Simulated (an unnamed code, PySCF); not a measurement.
Te(F)(Et) (C2H5FTe), SMILES CC[Te]F. Atoms are numbered in the order given.

```xyz
9

Te    -0.1097     0.1613     0.6011
F     -1.3197     0.8868    -0.7500
C      0.5591    -1.3888    -0.7339
C      1.0305    -0.8338    -2.0624
H     -0.2818    -2.0874    -0.8493
H      1.3565    -1.9121    -0.1800
H      1.9248    -0.2044    -1.9437
H      0.2430    -0.2194    -2.5225
H      1.2737    -1.6543    -2.7571
```

The structure is a stationary point at PBE0-D3(BJ)/def2-SVP. The def2 effective core potentials stand for the cores of Te; spin–orbit coupling is left out. The values are those of a single conformer.

Two levels are set side by side: PBE-D3(BJ)/def2-SVP (unnamed code) and PBE0-D3(BJ)/def2-SVP (unnamed code). Each level has its own optimised geometry; the coordinates shown are those of the second. Frequencies come from the Hessian of PySCF at each geometry. Differences are taken from unrounded values.

```csv
quantity,PBE0-D3(BJ),PBE-D3(BJ),PBE-D3(BJ) minus PBE0-D3(BJ)
mean bond length (Å),1.391,1.403,0.013
bond Te1–F2 (Å),1.953,1.979,0.025
bond Te1–C3 (Å),2.152,2.181,0.028
bond C3–C4 (Å),1.515,1.522,0.007
bond C3–H5 (Å),1.099,1.107,0.008
bond C3–H6 (Å),1.103,1.111,0.008
bond C4–H7 (Å),1.100,1.108,0.008
bond C4–H8 (Å),1.100,1.108,0.008
bond C4–H9 (Å),1.102,1.111,0.009
highest harmonic wavenumber (cm⁻¹),3173,3082,-92
mean harmonic wavenumber (cm⁻¹),1402,1356,-46
zero-point energy (kcal/mol),42.09,40.70,-1.39
```

GGA bonds tend to be longer and softer than those of functionals with exact exchange. Differences between two approximate levels are no errors against the true value.
